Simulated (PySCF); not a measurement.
# Trend along the halogens: MBe cations

CCSD(T) with triple-zeta basis sets in PySCF, for the lowest determinant that a PBE0 search found; no spin–orbit coupling. De refers to high-spin ground-configuration atoms (the charge goes to the atom of lower measured ionisation energy or higher electron affinity, which is not always the lowest computed limit).

| M | basis | reference, frozen orbitals | charged atom | state (unpaired electrons) | Re (Å) | ωe (cm⁻¹) | De (eV) |
| --- | --- | --- | --- | --- | --- | --- | --- |
| F | cc-pVTZ | RHF, 1 | Be+ | singlet (closed shell) | 1.321 | 1453 | 6.06 |
| Cl | pcseg-2 | RHF, 5 | Be+ | singlet (closed shell) | 1.721 | 1030 | 4.35 |
| At | def2-TZVP | RHF, 4 | At+ | singlet (closed shell) | 2.185 | 667 | n/a |

The shortest bond is that of BeF⁺ (1.321 Å), the longest that of BeAt⁺ (2.185 Å).

The rows differ in basis set, which adds steps of its own.

Down a group the atoms grow and get heavier, so bonds lengthen and wavenumbers fall; this series shows no clear exception.

Correlated steps freeze the inner cores (1 to 5 orbitals); shallow outer-core shells are correlated. Spin–orbit coupling is left out, which matters for elements this heavy, above all for dissociation energies. For an ion De counts to the pair picked by the measured ionisation energies or electron affinities, which need not be the lowest pair at this level. Where the molecule has an RHF reference, its open-shell atoms are computed with UHF.
